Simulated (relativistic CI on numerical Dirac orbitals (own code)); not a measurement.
**What each ingredient does to the levels of Bh LXVI**

Base calculation: Dirac-Coulomb-Breit CI, orbitals from a KLI potential per configuration, model QED (radiative potential, 1s self-energy scaled to tabulated hydrogen-like ionisation energies), unscaled Slater integrals.

CI space (outside the closed core [Ar] 3d10): 4s²4p⁶4d⁶, 4s²4p⁶4d⁵4f, 4s²4p⁵4d⁷, 4s²4p⁵4d⁶4f, 4s4p⁶4d⁷, 4s4p⁶4d⁶4f, 4s²4p⁶4d⁵5s, 4s²4p⁶4d⁴4f5s, 4s²4p⁶4d⁵5d, 4s²4p⁶4d⁵6s, 4s4p⁶4d⁶5s, 4p⁶4d⁸, 4p⁵4d⁹, 4p⁵4d⁸4f, 4s²4p⁶4d⁴5s², 4s²4p⁶4d³4f5s², 4s²4p⁵4d⁴4f5s², 4s4p⁶4d⁴4f5s². Double excitations out of closed p, d and f shells are left out; levels of such configurations are missing from the list, as are those of other unlisted configurations, and high levels can miss mixing partners.

Variants: (1) QED terms removed; (2) only the first configuration. Shifts of the energy above 4s²4p⁶4d⁶ ³F4, in eV, for the lowest level and the first level of each name with at least 55 % of one term (blank where a level changes its place among those of its configuration and J or its character, or is not in the variant):

| Level | Base | Δ(1) | Δ(2) |
| --- | --- | --- | --- |
| 4s²4p⁶4d⁶ ³F4 | 0.000 | 0.000 | 0.000 |
| 4s²4p⁶4d⁶ ³P0 | 20.881 | -0.002 | -1.150 |
| 4s²4p⁶4d⁶ ³G5 | 123.739 | -0.235 | +0.257 |
| 4s²4p⁶4d⁶ ³H6 | 123.764 | -0.235 | +0.471 |
| 4s²4p⁶4d⁶ ³P1 | 140.559 | -0.235 | -0.493 |
| 4s²4p⁶4d⁶ ³F3 | 141.352 | -0.234 | -0.390 |
| 4s²4p⁶4d⁶ ⁵D2 | 239.996 | -0.471 | -0.412 |
| 4s²4p⁶4d⁶ ⁵D0 | 241.950 | -0.471 | -0.818 |
| 4s²4p⁶4d⁶ ³H5 | 246.856 | -0.471 | -0.009 |
| 4s²4p⁶4d⁶ ¹I6 | 249.103 | -0.471 | +0.184 |
| 4s²4p⁶4d⁶ ¹S0 | 292.140 | -0.469 | -1.536 |
| 4s²4p⁵4d⁷ ³P°0 | 427.687 | +1.125 |  |

At this charge energies of transitions that change n are usually good to better than 1 %, and those within a shell (Δn = 0) to a few per cent.

Ionisation energy from the two ground configurations alone: base 4576.02 eV. The NIST ASD value (theoretical) is 4580 eV.

LS names give the leading component of a level, which can be under half, so a name can repeat, a term be missing and a line seem to break the LS rules.

Cost: 3 timed runs behind this took 0.06 to 9.3 s of wall time each, on one thread of Arm Neoverse V2. The hosts were shared with other jobs, which can slow a run.
